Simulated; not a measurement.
[Nb(NH3)(CO)5]- (C5H3NNbO5⁻). Total charge -1; triplet. Geometry r2SCAN-D4/def2-SVP; atoms count from 1.

```xyz
15

Nb    0.373    0.155   -0.063
N    -1.835   -0.791    0.333
H    -2.060   -1.503   -0.368
H    -2.526   -0.034    0.263
H    -1.924   -1.221    1.257
C     2.253    0.963   -0.405
O     3.312    1.416   -0.598
C     0.763    0.136    2.010
O     1.025    0.143    3.151
C     0.006    0.185   -2.140
O    -0.148    0.222   -3.300
C    -0.673    2.044    0.144
O    -1.007    3.169    0.218
C     0.958   -1.919   -0.199
O     1.482   -2.966   -0.305
```

In the def2 sets Nb takes a core potential; there is no spin–orbit coupling. The highest occupied level of the charge -1 triplet lies above zero (up to 0.62 eV). It is a level of α spin, whose loss leaves a doublet; that state wasn't run at this geometry and level. The electron is either unbound and held by the finite basis, or the level is raised by self-interaction error.

(1) Estimate the Mulliken populations from the PBE0/def2-SVP orbitals of the program.

(2) Where does the spin sit?

(3) And the Mayer bond orders between bonded heavy atoms (over 0.3)?

Results:

(1) 
| atom | charge (e) | spin (α − β) | d electrons |
| --- | --- | --- | --- |
| Nb1 | -0.71 | 0.95 | 4.36 |
| N2 | -0.14 | -0.03 | – |
| H3 | 0.12 | 0.03 | – |
| H4 | 0.11 | 0.05 | – |
| H5 | 0.12 | 0.02 | – |
| C6 | 0.08 | 0.02 | – |
| O7 | -0.15 | 0.10 | – |
| C8 | 0.12 | 0.03 | – |
| O9 | -0.17 | 0.02 | – |
| C10 | 0.12 | 0.03 | – |
| O11 | -0.17 | 0.02 | – |
| C12 | 0.00 | 0.24 | – |
| O13 | -0.17 | 0.15 | – |
| C14 | 0.01 | 0.22 | – |
| O15 | -0.17 | 0.14 | – |
Mulliken values and Mayer orders depend strongly on the basis.

(2) Summed by element: Nb 0.95, N -0.03, H 0.10, C 0.53, O 0.44, of 2 unpaired in all. Largest on single atoms: Nb1 0.95, C12 0.24, C14 0.22.

(3) Nb1–N2 0.30 (2.43 Å); Nb1–C6 1.09 (2.07 Å); Nb1–C8 1.06 (2.11 Å); Nb1–C10 1.07 (2.11 Å); Nb1–C12 0.99 (2.17 Å); Nb1–C14 1.01 (2.16 Å); C6–O7 2.23 (1.17 Å); C8–O9 2.21 (1.17 Å); C10–O11 2.21 (1.17 Å); C12–O13 2.19 (1.18 Å); C14–O15 2.20 (1.18 Å).
